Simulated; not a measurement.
Gas-phase electronic energies from the program, PBE0-D4/def2-TZVP geometries. CCSD(T)/CBS is the MP2 limit (def2-TZVPP, def2-QZVPP) plus CCSD(T) − MP2 in def2-TZVPP, frozen cores. This one scheme is used for every species. Functionals use def2-TZVPP. B3LYP here is the variant with VWN-RPA as its local correlation; programs differ in this. Each species was taken in one conformer, which may not be the lowest.

`CBB(C)[SiH3]` + H₂ → `BC` + `CB[SiH3]`  (hydrogenolysis of a B–B bond)

(1) Is it downhill or uphill in electronic energy at CCSD(T)/CBS, and by how much? (Best estimate.)

(2) What do these levels give: B2PLYP, r2SCAN, PBE0, B3LYP, CCSD/def2-TZVPP, MP2/CBS(def2)? (Best estimate.)

Largest T1 diagnostic among the species: 0.013.

Answers

(1) Computed: Downhill: ΔE = -16.4 kJ/mol.

(2) Computed: B2PLYP -23.2, r2SCAN -6.2, PBE0 -13.9, B3LYP -24.6, CCSD/def2-TZVPP -25.7, MP2/CBS(def2) -15.0 kJ/mol.

From PBE to PBE0 (25 % exact exchange), in def2-TZVPP and without D4, ΔE moves by −9.8 kJ/mol. In def2-TZVPP, CCSD(T) changes the Hartree–Fock value by +37.9 kJ/mol (the triples alone add +6.8 kJ/mol) and MP2 changes it by +39.3 kJ/mol.

Wall-clock times of runs on species here (2 to 15 atoms): PBE0-D4/def2-TZVPP single point (4 runs), 0.05 to 3.9 s each on 2 to 4 threads; PBE0-D4/def2-TZVP vibrational analysis (3 runs), 0.15 s to 1.8 min each on 2 threads. The processor was Arm Neoverse V2 (where recorded). Some hosts were shared, so the times are rough. The program was a development build.
